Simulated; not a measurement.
`C[SiH](F)Cl` + `N[SiH2]F` → `C[SiH](F)N[SiH2]F` + HCl at 700 K and 1 bar (ligand exchange at the Si–Cl bond).

Program: an electronic-structure code. Geometries: PBE0-D4/def2-TZVP. ΔE: electronic, gas phase. CCSD(T)/CBS is the MP2 limit (def2-TZVPP, def2-QZVPP) plus CCSD(T) − MP2 in def2-TZVPP, frozen cores. This one scheme is used for every species. One conformer a species, not always the lowest.

```csv
species,CCSD(T)/CBS energy (Eh),H − E (kJ/mol),S (J/(mol·K))
`C[SiH](F)Cl`,-889.24457,193.9,410.3
`N[SiH2]F`,-446.07709,173.6,359.9
`C[SiH](F)N[SiH2]F`,-874.92850,325.5,547.6
HCl,-460.38127,38.4,211.8
```

H − E and S are ideal-gas, rigid-rotor, harmonic terms from PBE0-D4/def2-TZVP, for one conformer and one mirror image of each species. 1 Eh = 2625.50 kJ/mol, R = 8.31446 J/(mol·K).

Question: By hand: ΔE, ΔH, ΔS and ΔG.

Answer: ΔE = (-874.92850) + (-460.38127) − (-889.24457) − (-446.07709) = 0.01189 Eh = 31.2 kJ/mol. Δ(H − E) = 325.5 + 38.4 − 193.9 − 173.6 = -3.6, so ΔH = 27.6 kJ/mol. ΔS = 547.6 + 211.8 − 410.3 − 359.9 = -10.8 J/(mol·K). ΔG = 27.6 − 700 × (-10.8)/1000 = 35.2 kJ/mol.

Question: By hand: the equilibrium constant, and the temperature at which ΔG would vanish if ΔH and ΔS stayed fixed.

Answer: log₁₀ K = −ΔG/(RT ln 10) = -2.6. ΔH and −TΔS have one sign here, so there is no such temperature.

The number of gas molecules stays the same, so ΔS is small and ΔH decides. A doubt of 5 kJ/mol in ΔE shifts log₁₀ K by 0.4 here. Other conformers and mirror images would add mixing entropy, several J/(mol·K) or more a flexible species. Modes under 60 cm⁻¹, often nearly free rotors, make the harmonic entropy too high. These are equilibria of isolated gas molecules and say nothing of rates. Largest T1 diagnostic: 0.011 (customary marks: 0.02 for closed shells, 0.045 for open ones).

ΔS is within the doubt of such terms, so its sign, and with it that verdict, could turn.

Wall-clock times of runs on species here (2 to 13 atoms): CCSD(T)/def2-QZVPP single point, 0.95 s on 2 threads; MP2/def2-QZVPP single point (3 runs), 7.5 to 17 s each on 2 threads, plus one NVIDIA H100 GPU for one of the runs; PBE0-D4/def2-TZVP relaxation (4 runs), 0.65 to 24 s each on 2 threads, plus one NVIDIA H100 GPU for one of the runs; PBE0-D4/def2-TZVP vibrational analysis (4 runs), 1.5 s to 1.7 min each on 2 threads, plus one NVIDIA H100 GPU for one of the runs. The processor was AMD EPYC 7R13 (where recorded). Some hosts and some GPUs were shared with other jobs. The program was a development build.
